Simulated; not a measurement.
All-electron atom: Rn47+ in [Kr] 4d3 (the NIST ground configuration). Method: scalar-relativistic Kohn-Sham, exchange-only LDA, spin-polarised, spherical densities, point nucleus; open shells are filled with parallel spins first (spin-orbit coupling, left out, can overturn this in heavy ions); computed with a radial shooting solver on a logarithmic mesh with Libxc functionals.

Radial electron density D(r) = 4 pi r^2 rho(r):

```
   r/bohr * D(r) (the largest magnitude, 164, reaches the edge; | marks zero)
 0.001831 |           *
 0.002064 |             *
 0.002346 |               *
 0.002666 |                 *
  0.00303 |                    *
 0.003444 |                       *
 0.003914 |                         *
 0.004413 |                            *
 0.005016 |                               *
 0.005701 |                                  *
 0.006479 |                                    *
 0.007364 |                                      *
  0.00837 |                                       *
 0.009513 |                                        *
  0.01073 |                                        *
  0.01219 |                                       *
  0.01385 |                                      *
  0.01575 |                                    *
   0.0179 |                                   *
  0.02034 |                                   *
  0.02293 |                                     *
  0.02607 |                                       *
  0.02963 |                                           *
  0.03367 |                                                *
  0.03827 |                                                    *
  0.04349 |                                                      *
  0.04904 |                                                      *
  0.05574 |                                                   *
  0.06335 |                                               *
    0.072 |                                           *
  0.08183 |                                         *
    0.093 |                                          *
   0.1049 |                                             *
   0.1192 |                                                *
   0.1355 |                                                *
    0.154 |                                            *
    0.175 |                                   *
   0.1989 |                         *
    0.226 |                   *
   0.2548 |                 *
   0.2896 |                 *
   0.3292 |                *
   0.3741 |             *
   0.4252 |         *
   0.4833 |    *
   0.5449 | *
   0.6193 |*
   0.7039 *
      0.8 *
   0.9093 *
    1.033 *
```

D(r) has 4 maxima, at r = 0.00974, 0.0460, 0.128, 0.294 bohr, and minima at 0.0191, 0.0831, 0.272 bohr, inside which lie 1.85, 10.88, 29.79 electrons.

Cost: the calculation behind this took 0.22 s on one thread (processor not recorded).
